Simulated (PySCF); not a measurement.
Deuteron quadrupole couplings in `CC(=O)[SiH2]C(C)(C)C`

Species: C₆H₁₄OSi.
Geometry (PBE0-D3(BJ)/def2-SVP, Å), atoms numbered from 1 in this order:
```xyz
22
C6H14OSi angstrom
C      3.3749    0.7322    0.0876
C      1.9530    0.5962   -0.3925
O      1.6058    1.0278   -1.4717
Si     0.6644   -0.3056    0.7573
C     -1.0784   -0.2449    0.0097
C     -2.0436   -0.9637    0.9566
C     -1.0604   -0.9405   -1.3556
C     -1.4927    1.2215   -0.1534
H      3.3983    1.2784    1.0449
H      3.8016   -0.2655    0.2827
H      3.9799    1.2598   -0.6634
H      1.1399   -1.7172    0.9351
H      0.7079    0.3575    2.1021
H     -3.0672   -0.9410    0.5423
H     -1.7699   -2.0217    1.0994
H     -2.0801   -0.4869    1.9497
H     -2.0682   -0.9137   -1.8065
H     -0.7662   -1.9994   -1.2713
H     -0.3656   -0.4417   -2.0472
H     -2.5106    1.2823   -0.5775
H     -0.8127    1.7556   -0.8338
H     -1.5068    1.7536    0.8119
```

Level: PBE0/pcSseg-1 (PySCF, non-relativistic); Q(2H) = 0.00286 b; rigid geometry, the same for H and D, with no vibrational averaging.

What are Vzz, η and χzz (234.96 MHz × Q × Vzz) at all hydrogens?

```
atom  bonded to  bond length (Å)  Vzz (au)     η  χzz (kHz)
  H9         C1            1.102    0.2879  0.03        193
 H10         C1            1.103    0.2877  0.03        193
 H11         C1            1.099    0.2913  0.01        196
 H12        Si4            1.500    0.1383  0.03         93
 H13        Si4            1.500    0.1383  0.03         93
 H14         C6            1.105    0.2863  0.02        192
 H15         C6            1.102    0.2894  0.02        194
 H16         C6            1.102    0.2894  0.02        194
 H17         C7            1.104    0.2871  0.03        193
 H18         C7            1.102    0.2901  0.03        195
 H19         C7            1.100    0.2849  0.01        191
 H20         C8            1.104    0.2871  0.03        193
 H21         C8            1.100    0.2860  0.01        192
 H22         C8            1.102    0.2899  0.03        195
```

Average by the element that carries the hydrogen.

on C: 194 kHz over 12 positions, mean bond length 1.102 Å; on Si: 93 kHz over 2 positions, mean bond length 1.500 Å.

Give the 2H NMR doublet splittings at H21 for a magnetic field along the z, y and x axes of the gradient: 3χ/2, 3χ(1 + η)/4, 3χ(1 − η)/4.

With |χ| = 192.2 kHz and η = 0.013: 288, 146 and 142 kHz, to first order and without motion.

Isolated species at its PBE0-D3(BJ)/def2-SVP geometry (one conformer only). These gradients aren't converged with respect to the basis.

Time and hardware: the PBE0/pcSseg-1 NMR shielding run behind this (22 atoms in its input) took 82 s (wall time) on one thread of Arm Neoverse N1, with a peak memory of 1 GiB. The host was shared, so the time is rough.
